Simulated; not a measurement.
Values are calculated unless marked as measured or tabulated.
Ionisation ladder of lead, from Pb59+ to Pb67+. Each ion is in the ground configuration listed by NIST, and IE = E(next ion) - E(this ion). Level of theory: scalar-relativistic Kohn-Sham, BLYP, spin-polarised, spherical densities, finite nucleus; open shells are filled with parallel spins first (spin-orbit coupling, left out, can overturn this in heavy ions); Fermi nuclear charge, rms radius 5.5012 fm (a radial shooting solver on a logarithmic mesh with Libxc functionals).

species  configuration  E (hartree)  IE, Delta-SCF (eV)  -e(HOMO) (eV)     HOMO  <r> HOMO (bohr)  IE, NIST (eV)    kind  error (eV)
Pb59+         [Ar] 3d5  -17519.5843              6238.1         6164.8    3d up            0.149           6162  theory       +76.1
Pb60+         [Ar] 3d4  -17290.3392              6391.6         6317.8    3d up            0.148           6442  theory       -50.4
Pb61+         [Ar] 3d3  -17055.4539              6545.9         6471.8    3d up            0.147           6597  theory       -51.1
Pb62+         [Ar] 3d2  -16814.8953              6701.0         6626.6    3d up            0.146           6767  theory       -66.0
Pb63+         [Ar] 3d1  -16568.6364              6856.6         6782.0    3d up            0.146           6924  theory       -67.4
Pb64+             [Ar]  -16316.6596              7531.6         7467.6       3p            0.163           7362  theory      +169.6
Pb65+     [Ne] 3s2 3p5  -16039.8766              7668.5         7604.8  3p down            0.162           7500  theory      +168.5
Pb66+     [Ne] 3s2 3p4  -15758.0662              7803.3         7740.7  3p down            0.162           7650  theory      +153.3
Pb67+     [Ne] 3s2 3p3  -15471.3008              7981.0         7914.7    3p up            0.161           7790  theory      +191.0

Reference values: NIST Atomic Spectra Database (exp. = measured, semi-emp. = semi-empirical, theory = theoretical value adopted there). The ionisation energy per charge of the ion left behind rises most, in proportion, at Pb64+ ([Ar]), from 107.13 to 115.87 eV. Open shells are spherical and high-spin; term and fine-structure splittings are not resolved. Spin-orbit splitting is averaged out at the scalar-relativistic level.

Run times: 10 timed runs behind this took 0.09 to 3 s of wall time each (median 0.11 s), on one thread (processor not recorded).
